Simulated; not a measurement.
Dispersion coefficients C6 (hartree bohr^6) between ground-configuration atoms and ions, from the Casimir-Polder integral (3/pi) of alpha_A(iw) alpha_B(iw). Calculated with a radial shooting solver on a logarithmic mesh with Libxc functionals: non-relativistic Kohn-Sham, LDA (Slater exchange, Perdew-Wang correlation), spin-polarised, spherical densities, point nucleus; open shells are filled with parallel spins first (spin-orbit coupling, left out, can overturn this in heavy ions). Response by self-consistent Sternheimer equations with the Hartree and adiabatic LDA kernel. For heavy and open-shell atoms this level of theory can miss by tens of per cent.

| C6 | Gd2+ | Th3+ | Ca | Bi+ | Gd+ |
|---|---|---|---|---|---|
| Gd2+ | 74.02 |  |  |  |  |
| Th3+ | 78.49 | 84.21 |  |  |  |
| Ca | 281.7 | 270.4 | 1991 |  |  |
| Bi+ | 142.7 | 147.5 | 646.7 | 292.9 |  |
| Gd+ | 197.5 | 195.9 | 1183 | 431.3 | 729.7 |

Static polarisabilities (bohr^3): Gd2+ ([Xe] 4f7 5d1) 12.37, Th3+ ([Rn] 5f1) 10.79, Ca ([Ar] 4s2) 148.6, Bi+ ([Hg] 6p2) 30.65, Gd+ ([Xe] 4f7 5d1 6s1) 78.20. The combination rule 2 Ca Cb / ((alpha_b/alpha_a) Ca + (alpha_a/alpha_b) Cb) gives 77.38 for Gd2+-Th3+, against 78.49 from the integral.

Time and hardware: 5 timed runs behind this took 1.2 to 3.4 s of wall time each (median 2.3 s), on one thread (processor not recorded).
